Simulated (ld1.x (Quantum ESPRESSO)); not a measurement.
## Pseudopotential generation for U: ultrasoft, PBEsol, scalar-relativistic.

- Element: U (Z = 92)
- Generator: ld1.x (Quantum ESPRESSO) 7.5
- Type: ultrasoft
- Functional: PBEsol
- Relativity: scalar-relativistic
- Frozen core: [Xe] 4f14 5d10
- Valence charge: 14
- Reference configuration: 5f3 6s2 6p6 6d1 7s0.5 7p0 (charge +1.5)
- Partial waves: 6s (bound): rcut 1.85, rcutus 2.25 bohr; 7s (bound): rcut 1.85, rcutus 2.25 bohr; 6p (bound): rcut 2.85, rcutus 3.10 bohr; 7p (bound, empty): rcut 2.85, rcutus 3.10 bohr; 6d (bound): rcut 2.75, rcutus 2.95 bohr; 6d channel at 0.65 Ry: rcut 2.75, rcutus 2.95 bohr; 5f (bound): rcut 1.05, rcutus 1.35 bohr; 5f channel at -0.6 Ry: rcut 1.05, rcutus 1.35 bohr
- Local potential: all-electron potential smoothed inside 2.40 bohr (lloc = -1)
- Core correction: a·sin(br)/r model core inside 0.80 bohr
- Augmentation charge: PSQ, radius 0.95 bohr

All-electron outer shells of the reference configuration (PBEsol, scalar-relativistic, ld1.x):

| shell | level (eV) | outermost node (bohr) | outermost maximum (bohr) |
| --- | --- | --- | --- |
| 5p | -216.59 | 0.41 | 0.71 |
| 5d | -108.40 | 0.43 | 0.80 |
| 6s | -57.41 | 0.78 | 1.35 |
| 6p | -32.73 | 0.89 | 1.61 |
| 5f | -12.79 | 0.44 | 1.07 |
| 7s | -12.02 | 1.74 | 3.25 |
| 6d | -10.96 | 1.07 | 2.32 |
| 7p | -7.58 | 2.17 | 4.22 |

Question: Does the generator finish with these settings?

Answer: Yes, a potential is produced and its reference levels are reproduced.

Question: Is the overlap operator S = 1 + Σ q|β⟩⟨β| positive definite (Bessel basis up to 400 Ry)?

Answer: No: its lowest eigenvalue is -149.348, in the s channel, so the generalised eigenproblem breaks down once the basis is large enough.

Question: Tests: 5f3 6s2 6p6 6d1 7s2 7p0; 5f3 6s2 6p6 6d1 7s1 7p0; 5f3 6s2 6p6 6d1 7s0 7p0; 5f3 6s2 6p6 6d1 7s0 7p2; 5f3 6s2 6p6 6d2 7s0 7p0; 5f4 6s2 6p6 6d0 7s2 7p0; 5f2 6s2 6p6 6d2 7s1 7p0. Which has the largest error in its energy relative to the reference configuration, and how large is it?

Answer: 5f4 6s2 6p6 6d0 7s2 7p0, with -40 meV (all-electron minus pseudo) on -12.18 eV.

The ghost test of this file was not conclusive. Its overlap operator is not positive definite in a basis up to 400 Ry (lowest eigenvalue s -149.35, p -0.11), so the file is unfit for use: the generalised eigenproblem breaks down once the basis is large enough, and its test numbers describe a broken file.

The run behind this needed 4.5 s of wall time on one thread (processor not recorded).
